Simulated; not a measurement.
C2F2N2O2Sn, SMILES `O=C=[N][Sn]([F])([F])[N]=C=O`, relaxed with RKS PBE0-D4/def2-TZVP from a PBE-D4/def2-SVP geometry. The force threshold is 0.005 eV/Å; the program also tests the step.

The species carries charge 0 and has multiplicity 1. Sn: def2 effective core potential.

Start:

```xyz
9

O     2.483    1.861   -2.034
C     1.849    1.578   -1.084
N     1.194    1.394   -0.061
Sn    0.290   -0.200    0.770
F     0.581   -0.103    2.675
F     1.073   -1.857    0.132
N    -1.695   -0.178    0.437
C    -2.474   -0.926   -0.149
O    -3.301   -1.569   -0.686
```

Q: By how much does the energy fall, and how many steps does the optimiser take? (Best estimate.)

A: The calculation gave: 18.84 kJ/mol, in 44 steps, 5 of them rejected.

Q: Which bonds change most? (An estimate is asked.)

A: the program gave: Sn4–F6 from 1.940 to 1.890 Å; Sn4–N7 from 2.014 to 1.963 Å; N3–Sn4 from 2.012 to 1.963 Å; Sn4–F5 from 1.930 to 1.889 Å.

Q: Give the relaxed structure. (An estimate is asked.)

A: Computed: 
```xyz
9

O     3.140    2.208   -1.010
C     2.107    1.707   -0.855
N     0.993    1.247   -0.753
Sn    0.194   -0.242    0.247
F     0.466   -0.013    2.102
F     1.037   -1.871   -0.207
N    -1.725   -0.325   -0.160
C    -2.640   -1.039    0.181
O    -3.571   -1.672    0.455
```

Wall-clock times of runs on this molecule (9 atoms): PBE0-D4/def2-SVP single point, 1.1 s; PBE0-D4/def2-TZVP vibrational analysis, 3.1 min. They ran on 8 threads of Arm Neoverse V2. The hosts were shared, and the program was a development build.
